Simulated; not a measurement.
The same ligand exchange along the group Mg, Zn, Cd.

Gas-phase electronic energies from the program, PBE0-D4/def2-TZVP geometries. CBS: MP2 limit from def2 TZ/QZ plus the TZ coupled-cluster correction, frozen cores. This one scheme is used for every species. Functionals use def2-TZVPP. def2 core potentials past Kr. For Cd, Mg outer-core shells are correlated without core-valence functions, which leaves a few kJ/mol of doubt a bond. Scalar relativity is left out up to krypton. Each species was taken in one conformer, which may not be the lowest.

| reaction | revPBE-D4 (kcal/mol) | CCSD(T)/CBS(def2) (kcal/mol) |
| --- | --- | --- |
| `C[O][Mg][Cl]` + H–F → `[F][Mg][Cl]` + CH₃OH | -14.9 | -13.0 |
| `C[O][Zn][Cl]` + H–F → `[F][Zn][Cl]` + CH₃OH | -8.4 | -8.9 |
| `C[O][Cd][Cl]` + H–F → `[F][Cd][Cl]` + CH₃OH | -7.8 | -8.2 |

Largest T1 diagnostic: 0.016, for `[F][Zn][Cl]`.

Wall-clock times of runs on species here: PBE0-D4/def2-TZVP vibrational analysis (8 runs), 1.2 s to 1.8 min each. They ran on 2 to 4 threads of various AMD EPYC, Arm Neoverse and Intel Xeon processors (where recorded). Some shared hosts; development build.
